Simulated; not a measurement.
Cost and result up the ladder for ZnMe(nPr) (C4H10Zn) (15 atoms). Charge 0, multiplicity 1. Geometry: PBE-D4/def2-SVP.

Cartesian coordinates in Å:
```
C 0.123 -0.135 -3.504
C -0.212 -0.664 0.354
C 0.111 0.569 1.216
C -0.032 0.319 2.720
Zn -0.044 -0.398 -1.579
H 1.120 0.273 -3.772
H -0.641 0.575 -3.884
H -0.006 -1.090 -4.055
H 0.447 -1.513 0.649
H -1.249 -1.012 0.571
H -0.546 1.419 0.927
H 1.147 0.919 1.006
H 0.644 -0.495 3.056
H 0.207 1.223 3.319
H -1.068 0.010 2.976
```

The program on 4 threads of AMD EPYC 7B13 on a shared host. Times are rough, and most runs start from the orbitals of an earlier one. ωB97X-V/def2-TZVP serves as the yardstick here, not as an exact answer. Differences are given only for rows in sets of like size (and for xTB, whose basis is part of the method), since another set adds its own error. Binding counts from free atoms at the same level (C triplet, Zn singlet, H doublet; other spins of the atoms weren't run), without zero-point energy or a counterpoise term.

LC-ωPBE has ω = 0.4 bohr⁻¹. Correlated methods freeze 13 core orbitals. The rows differ in basis, and correlated rows in double-zeta sets carry the largest basis error.

Correlated methods converge slowly with the basis, most of all in double-zeta sets.

```csv
level,functions,binding energy per atom (eV),difference from ωB97X-V/def2-TZVP (eV)
PBE-D4/def2-TZVP (with forces),232,3.79,0.05
LC-ωPBE/def2-TZVP,232,3.74,0.01
PBE0-D4/def2-SVP,137,3.80,–
MP2/def2-TZVP,232,3.64,-0.10
CCSD(T)/def2-SVP,137,3.60,–
PBE-D4/def2-SVP,137,3.83,–
r2SCAN-D4/def2-TZVP,232,3.75,0.01
ωB97X-V/def2-TZVP,232,3.74,0.00
revPBE-D4/def2-TZVP,232,3.71,-0.03
PBE0-D4/def2-TZVP,232,3.75,0.01
```

Problem. Estimate how long each takes.

Solution. PBE-D4/def2-SVP 1.3 s; PBE0-D4/def2-SVP 1.7 s; revPBE-D4/def2-TZVP 2 s; PBE-D4/def2-TZVP (with forces) 2.6 s; LC-ωPBE/def2-TZVP 2.7 s; MP2/def2-TZVP 3.2 s; PBE0-D4/def2-TZVP 3.8 s; r2SCAN-D4/def2-TZVP 3.9 s; ωB97X-V/def2-TZVP 8 s; CCSD(T)/def2-SVP 15 s. On shared hardware such times vary by a factor of up to 3.
